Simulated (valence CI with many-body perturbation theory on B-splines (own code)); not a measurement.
# Fr14+: key properties

Computed by configuration interaction combined with many-body perturbation theory (CI+MBPT): five valence electrons over a frozen Dirac-Fock core [Xe] 4f14, a basis of 7 s, 7 p, 8 d, 6 f, 4 g, 1 h functions for each j, with the one-electron correlation potential Σ1, the two-electron term Σ2, the three-electron term Σ3, Breit, model QED; selected CI, second order for the rest, scaled by the run's own slope (own B-spline code, finite nucleus).

No measured levels were compared; by estimate terms of the open shell hold to 2 to 4 % of their energy, and close levels can change places. Among the levels kept, up to 850 cm⁻¹ of a level comes from second order outside the variational space, and about a tenth of that is noise between levels of different J, which matters for small intervals. Excitations out of the core, of the other parity, are not computed and may begin above about 62.1 eV (a cautious bound); beyond it only levels of the ground parity were kept, without lifetimes.

Levels are named by their leading jj configuration (3d3/2^4 stands for four electrons in 3d with j = 3/2), which in mixed levels can hold well under half, so a name can repeat and another be missing.

Rates and lifetimes use the calculated energies. Strong lines usually hold to 10 to 20 %, long lifetimes can be off by a factor of two.

Question: What is the ground level?

Answer: (5d3/2^4 5d5/2) J=5/2, composition 30 % 5d5 4P + 28 % 5d5 6S + 16 % 5d5 2D, g = 1.508.

Question: What is the ionisation energy?

Answer: 294.12 eV; NIST lists 293 ± 3 eV (theoretical).

Question: How well does LS coupling describe the low levels?

Answer: Among the lowest 20 levels the leading LS term, summed over configurations, holds 49 % on average. For single configurations the figures are 49 % in LS and 89 % in jj coupling. Terms mix most in the J = 5/2 level at 0.000 eV, where the leading one holds 30 %.

The calculation behind this took 50 min on one thread of Arm Neoverse N1. The host was shared, so the time is rough.
